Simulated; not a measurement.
Computed with an electronic-structure code on PBE0-D4/def2-TZVP structures; ΔE is electronic, products minus reactants. CCSD(T)/CBS adds triple-zeta CCSD(T) − MP2 to the extrapolated MP2 energy (def2 sets, frozen cores). Functionals use def2-TZVPP. B3LYP here is the variant with VWN-RPA as its local correlation; programs differ in this. def2 core potentials past Kr. For Se, Sn outer-core shells are correlated without core-valence functions, which leaves a few kJ/mol of doubt a bond. Scalar relativity is left out up to krypton. Each species was taken in one conformer, which may not be the lowest.

Consider the redistribution: `CO[SiH2]CS` + `[NH2][Sn]([F])([F])[SeH]` → `SC[SiH2][SeH]` + `C[O][Sn]([NH2])([F])[F]`.

CCSD(T)/CBS gives +94.5 kJ/mol.

(1) Another level gave +104.5 kJ/mol. Which?
A. revPBE-D4/def2-TZVPP
B. PBE-QIDH/def2-TZVPP
C. BHLYP/def2-TZVPP
D. B3LYP/def2-TZVPP

Largest T1 diagnostic among the species: 0.014.

Results:

(1) D. B3LYP 104.5, revPBE-D4 89.7, PBE-QIDH 98.0, BHLYP 109.7 kJ/mol.

From BLYP to BHLYP (50 % exact exchange), in def2-TZVPP and without D4, ΔE moves by +9.3 kJ/mol. Leaving LDA and LC-ωPBE aside and taking each functional with its dispersion term where it has one, the values, not all of them listed here, spread over 18.6 kJ/mol, from revPBE-D4 to BHLYP-D4. LDA lies +9.0 kJ/mol from PBE without D4. In def2-TZVPP, CCSD(T) changes the Hartree–Fock value by −15.9 kJ/mol (the triples alone add −2.7 kJ/mol) and MP2 changes it by −15.0 kJ/mol.

CCSD(T)/CBS has its own doubt, a few kJ/mol and more with outer-core shells, so smaller differences from it don't rank the levels.

Wall times of runs on species here (8 to 13 atoms): revPBE-D4/def2-TZVPP single point (4 runs), 0.8 to 3.1 s each on 2 to 4 threads; PBE0-D4/def2-TZVP vibrational analysis (4 runs), 58 s to 3.5 min each on 2 to 4 threads, plus one NVIDIA H100 GPU for one of the runs. The processor was AMD EPYC 9R45 (where recorded). Some hosts and some GPUs were shared, so the times are rough. The program was a development build.
